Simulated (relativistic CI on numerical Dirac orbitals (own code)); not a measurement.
**Radial parameters of Rg55+**

Calculated at this level of theory: Dirac-Coulomb-Breit CI, separate exchange-only KLI orbitals for each configuration, a model potential for QED, unscaled Slater integrals (own radial code, finite nucleus).

Slater integrals F^k, G^k are unscaled and averaged over j, outside the closed core [Ar] 3d10; ζ comes from projecting the Hamiltonian with its Breit term on Σ l·s of the shell.

- 4s2.4p6.4d10.4f10: F^2(4f,4f) = 446650, F^4(4f,4f) = 292750, F^6(4f,4f) = 214620, ζ(4f) = 87559 cm⁻¹; <r>(4f) = 0.2378, <r^2>(4f) = 0.06429 (bohr units).
- 4s2.4p6.4d9.4f11: ζ(4d) = 410410, F^2(4f,4f) = 446100, F^4(4f,4f) = 292360, F^6(4f,4f) = 214330, F^2(4d,4f) = 392220, F^4(4d,4f) = 254230, G^1(4d,4f) = 393890, G^3(4d,4f) = 273510, G^5(4d,4f) = 201490, ζ(4f) = 87097 cm⁻¹; <r>(4d) = 0.2559, <r^2>(4d) = 0.07513, <r>(4f) = 0.238, <r^2>(4f) = 0.06442 (bohr units).
- 4s2.4p6.4d8.4f12: F^2(4d,4d) = 388690, F^4(4d,4d) = 263900, ζ(4d) = 410170, F^2(4f,4f) = 445560, F^4(4f,4f) = 291980, F^6(4f,4f) = 214040, F^2(4d,4f) = 392020, F^4(4d,4f) = 254120, G^1(4d,4f) = 394050, G^3(4d,4f) = 273520, G^5(4d,4f) = 201470, ζ(4f) = 86638 cm⁻¹; <r>(4d) = 0.2561, <r^2>(4d) = 0.07521, <r>(4f) = 0.2383, <r^2>(4f) = 0.06456 (bohr units).

Question: Give the Racah parameters of the d shell in 4s2.4p6.4d8.4f12.

Answer: B = F²/49 − 5F⁴/441 = 4940 cm⁻¹ and C = 35F⁴/441 = 20945 cm⁻¹.

Averages of the first 10 configurations, taken without configuration mixing, which lowers the lowest level and can move excited configurations by several eV; other configurations of the list can lie among them:

```
       Configuration  Parity  States  Average energy above the lowest level (eV)
   4s2.4p6.4d10.4f10    even    1001                                        82.4
    4s2.4p6.4d9.4f11     odd    3640                                       618.5
    4s2.4p6.4d8.4f12    even    4095                                      1158.9
 4s2.4p6.4d10.4f9.5s     odd    4004                                       597.1
   4s2.4p5.4d10.4f11    even    2184                                      1316.5
4s2.4p6.4d10.4f8.5s2    even    3003                                      1129.9
   4s2.4p4.4d10.4f12    even    1365                                      2552.1
    4s.4p6.4d10.4f11     odd     728                                      2061.6
    4s2.4p5.4d9.4f12     odd    5460                                      1852.8
       4p6.4d10.4f12    even      91                                      4045.9
```

Time and hardware: the run behind this needed 1.5 s on one thread (processor not recorded).
